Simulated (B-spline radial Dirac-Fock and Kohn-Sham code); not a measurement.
# Core and valence levels of Ds⁶⁵⁺

System: darmstadtium as Ds⁶⁵⁺ in the configuration [Kr] 4d9 (predicted ground configuration); nuclear rms radius 6.0522 fm (A = 282).

The computed values come from a radial B-spline solver: ΔSCF Dirac-Fock with Breit, self-energy and vacuum polarisation, finite nucleus, configuration average. Correlation and solid-state effects are left out. Energies are counted from the vacuum level. Subshells whose hole state is unreliable or did not converge are left out.

All terms are in eV, carry their sign (relaxation lowers the binding energy) and add up to the binding energy; ⟨r⟩ is the mean radius of the orbital in the initial state.

```tsv
subshell	−ε (Koopmans)	relaxation	Gaunt	retardation	QED	binding energy	⟨r⟩ (bohr)
1s	187035.8	-87.08	-1020.67	98.87	-494.65	185532.3	0.010
2s	40910.7	-36.31	-142.70	12.42	-93.30	40650.8	0.042
2p1/2	39857.1	-43.90	-233.37	17.57	-18.16	39579.2	0.033
2p3/2	30061.7	-32.87	-130.50	34.42	-13.97	29918.8	0.046
3s	13699.6	-10.88	-33.06	3.22	-21.52	13637.4	0.109
3p1/2	13209.9	-12.50	-51.24	3.05	-4.81	13144.4	0.101
3p3/2	10785.9	-8.96	-28.75	7.80	-4.34	10751.7	0.123
3d3/2	10049.9	-11.63	-21.75	2.12	1.11	10019.8	0.105
4s	6208.3	-1.96	-10.97	1.22	-6.92	6189.7	0.224
4p1/2	5975.5	-2.21	-16.38	1.11	-1.48	5956.5	0.219
4p3/2	5177.8	-1.54	-9.10	2.70	-1.46	5168.4	0.252
4d	4745.2	-1.68	-5.67	0.92	0.13	4738.9	0.249
```

For the deepest level, K (1s), the Breit terms make up -0.497 % of the binding energy, QED -0.267 % and orbital relaxation -0.047 %.

Spin-orbit splittings: 2p 9660.4 eV, 3p 2392.8 eV, 4p 788.1 eV.

Going to the tabulated ground configuration of the next ion removes an electron from N4,5 (4d), computed at 4738.9 eV. NIST lists 4680 ± 30 eV as the ionisation energy of this species (theoretical), -58.86 eV from the computed value. Where a p, d or f shell is open in either ion the computed value averages over both j values and all terms, while the table refers to the lowest levels; that difference holds spin-orbit splitting (largest in heavy or highly charged ions), term energies where several electrons share open shells, and correlation, and it can reach 10 % or more.
